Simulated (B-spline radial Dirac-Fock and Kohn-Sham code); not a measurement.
Model: Dirac-Fock energy differences between relaxed states, corrected for Breit and QED terms. Program: a B-spline atomic structure program. Free neutral atoms.

Q: Order these X-ray lines by photon energy, lowest first.
A. Ir Kα2
B. Os Kβ3
C. Nd Kβ3
D. Nd Kα2
E. Rn Kα1
F. Dy Kα1

A: D (36844.9 eV), C (42162.7 eV), F (45995.8 eV), A (63282.4 eV), B (71070.3 eV), E (83780.4 eV).

Values without a named source are computed, but for edge energies of neutral atoms, which are taken from tables.
